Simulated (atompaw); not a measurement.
# Scattering properties, PAW (atompaw) potential for einsteinium

```
Element                 : einsteinium (Es)
Generator               : atompaw 4.2.0.5
Type                    : PAW
Functional              : LDA (PW92)
Relativity              : scalar-relativistic
Frozen core             : [Xe] 4f14 5d10
Valence charge          : 21
Reference configuration : 5f11 6s2 6p6 6d0.5 7s1.5 7p0
Partial waves           : 6s (bound): rc 2.05 bohr; 7s (bound): rc 3.00 bohr; 6p (bound): rc 2.25 bohr; 7p (bound, empty): rc 3.00 bohr; 6d (bound): rc 3.00 bohr; 6d channel at 1.4 Ry: rc 3.00 bohr; 5f (bound): rc 1.15 bohr; 5f channel at 1.35 Ry: rc 1.15 bohr
Local potential         : troulliermartins scheme with l = 4 at -0.5 Ry, radius 2.65 bohr
Core correction         : smooth core density matched at 2.65 bohr
Augmentation charge     : sinc compensation charge, radius 2.90 bohr; PAW radius 3.00 bohr; waves and projectors: custom polynom vanderbiltortho
```

The phase is arctan(r·u′/u) with u = r·R(r), unwrapped; energies in Ry, scanned from -6 to 5 Ry. A pole is an energy at which the radial function vanishes at the test radius. The pseudo phase is shifted by a multiple of π to meet the all-electron one at the reference energy, and phase errors are pseudo minus all-electron; the curves can meet again beyond the range given. Levels narrower than the energy grid can be missing from the lists of poles.

```
channel  radius (bohr)  reference energy (Ry)  poles, all-electron  poles, pseudo  unbroken range about the reference energy with phases within 0.05 rad  phase error 1 Ry above the reference energy (rad)
      s           3.02                  -0.31          -4.26, 1.87    -4.26, 1.67                                                              below 2.3                                             -0.010
      p           3.02                  -0.07          -1.67, 3.72    -1.67, 2.87                                                              below 0.9                                             -0.059
      d           3.02                  -0.06                 0.88           0.88                                                        the whole range                                             -0.000
      f           3.02                  -0.34          -0.29, 3.77    -0.29, 3.80                                                        the whole range                                             +0.000
```

Phases in the p channel:

```csv
E (Ry),all-electron,pseudo
-6.00,1.427,1.427
-5.76,1.424,1.423
-5.52,1.420,1.419
-5.28,1.416,1.415
-5.04,1.411,1.411
-4.80,1.407,1.406
-4.56,1.401,1.400
-4.32,1.395,1.394
-4.08,1.388,1.387
-3.84,1.380,1.379
-3.60,1.371,1.370
-3.36,1.360,1.359
-3.12,1.346,1.345
-2.88,1.327,1.326
-2.64,1.299,1.298
-2.40,1.251,1.249
-2.16,1.123,1.121
-1.92,-0.218,-0.222
-1.68,-1.564,-1.564
-1.44,-1.696,-1.697
-1.20,-1.754,-1.755
-0.96,-1.797,-1.797
-0.72,-1.836,-1.837
-0.48,-1.880,-1.880
-0.24,-1.934,-1.934
0.00,-2.006,-2.006
0.24,-2.113,-2.114
0.48,-2.287,-2.292
0.72,-2.601,-2.623
0.96,-3.141,-3.206
1.20,-3.731,-3.817
1.44,-4.103,-4.178
1.68,-4.306,-4.372
1.92,-4.427,-4.487
2.16,-4.505,-4.566
2.40,-4.560,-4.624
2.64,-4.601,-4.671
2.88,-4.633,-4.714
3.12,-4.660,-4.756
3.36,-4.683,-4.802
3.60,-4.703,-4.859
3.84,-4.721,-4.941
4.08,-4.739,-5.088
4.32,-4.755,-5.446
4.56,-4.772,-6.438
4.80,-4.789,-7.222
```

Run time: the atompaw run behind this needed 31 s of wall time on one thread (processor not recorded).
